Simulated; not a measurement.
Reactions of BF₂H₅Si₂, SMILES `B[Si](F)(F)[SiH3]`.

Program: an electronic-structure code. Geometries: PBE0-D4/def2-TZVP. ΔE: electronic, gas phase. CCSD(T)/CBS adds triple-zeta CCSD(T) − MP2 to the extrapolated MP2 energy (def2 sets, frozen cores). This one scheme is used for every species. DFT in def2-TZVPP. Each species was taken in one conformer, which may not be the lowest.

| reaction | HF/CBS(def2) (kcal/mol) | ωB97X-V (kcal/mol) | PBE0-D4 (kcal/mol) | CCSD(T)/CBS(def2) (kcal/mol) |
| --- | --- | --- | --- | --- |
| `B[Si](F)(F)[SiH3]` + `N[SiH]([SiH3])S` → `BN[SiH]([SiH3])S` + `F[SiH](F)[SiH3]` | -40.6 | -40.9 | -40.6 | -41.7 |
| `B[Si](F)(F)[SiH3]` + `CCN` → `CCN[SiH3]` + `B[SiH](F)F` | -17.4 | -12.2 | -9.3 | -13.0 |
| `B[Si](F)(F)[SiH3]` + `OC(O)(O)F` → `OC(O)(F)O[SiH3]` + `B[SiH](F)F` | -28.9 | -22.0 | -17.7 | -22.8 |
| `B[Si](F)(F)[SiH3]` + `C=C([SiH3])S` → `BSC(=C)[SiH3]` + `F[SiH](F)[SiH3]` | -29.8 | -31.6 | -32.4 | -33.0 |
| `B[Si](F)(F)[SiH3]` + `CN[SiH3]` → `BN(C)[SiH3]` + `F[SiH](F)[SiH3]` | -40.5 | -41.3 | -41.0 | -42.7 |
| `B[Si](F)(F)[SiH3]` → `B[SiH](F)F` + `[SiH2]` | 47.4 | 57.3 | 59.7 | 54.1 |
| `B[Si](F)(F)[SiH3]` + H₂O → `O[Si](F)(F)[SiH3]` + BH₃ | -40.9 | -35.4 | -32.4 | -35.1 |
| `B[Si](F)(F)[SiH3]` + `OC(F)Cl` → `BOC(F)Cl` + `F[SiH](F)[SiH3]` | -39.1 | -36.3 | -34.6 | -37.0 |
| `B[Si](F)(F)[SiH3]` + H₂O → `B[Si](O)(F)[SiH3]` + H–F | 11.7 | 9.7 | 8.8 | 9.3 |
| `B[Si](F)(F)[SiH3]` + `BNC=C` → `BN([SiH3])C=C` + `B[SiH](F)F` | -11.6 | -8.3 | -5.1 | -10.1 |

Largest T1 diagnostic: 0.014, for `BSC(=C)[SiH3]`.

Wall-clock times of runs on species here (2 to 13 atoms): PBE0-D4/def2-TZVPP single point (23 runs), 0.15 to 10 s each on 2 to 4 threads, plus one NVIDIA H100 GPU for one of the runs; PBE0-D4/def2-TZVP vibrational analysis (19 runs), 0.8 s to 5 min each on 2 to 4 threads, plus one NVIDIA H100 GPU for 2 of the runs. They ran on various AMD EPYC, Arm Neoverse and Intel Xeon processors (where recorded). Some hosts and some GPUs were shared, so the times are rough. The program was a development build.
